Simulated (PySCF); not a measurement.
BGeH₅O₂S, SMILES OB([S][GeH3])O. Atoms are numbered in the order given.

```xyz
10

Ge     1.3560     0.6092     0.0087
S      0.0042    -1.1283    -0.3091
B     -1.6467    -0.3739     0.0874
O     -2.6628    -1.1980     0.4359
O     -1.9108     0.9536     0.0473
H      0.7773     1.8377    -0.7311
H      1.4801     0.9385     1.5041
H      2.7130     0.2322    -0.5963
H     -2.3915    -2.1151     0.5306
H     -1.2133     1.4895    -0.3413
```
Charge 0, spin multiplicity 1.

The structure is a stationary point at PBE0-D3(BJ)/def2-SVP. The structure was generated by enumeration, and PubChem lists no compound with its InChIKey, so it may never have been made. Other conformers were not sampled.

Method: PBE/def2-TZVP run with PySCF.

Atomic charges (e):

| atom | meta-Löwdin | IAO | Löwdin |
|---|---|---|---|
| Ge1 | 0.30 | 0.39 | 0.15 |
| S2 | -0.24 | -0.24 | [?] |
| B3 | 0.32 | 0.36 | [?] |
| O4 | -0.48 | -0.52 | [?] |
| O5 | -0.48 | -0.52 | [?] |
| H6 | -0.06 | -0.09 | -0.05 |
| H7 | -0.04 | -0.06 | -0.05 |
| H8 | -0.02 | -0.05 | -0.05 |
| H9 | 0.36 | 0.38 | 0.21 |
| H10 | 0.35 | 0.37 | 0.19 |

Q: What belongs in the gaps? (Estimate from the structure and the level; the computed values follow.)

A: 
- S2, Löwdin: 0.45
- B3, Löwdin: -1.29
- O4, Löwdin: 0.22
- O5, Löwdin: 0.22
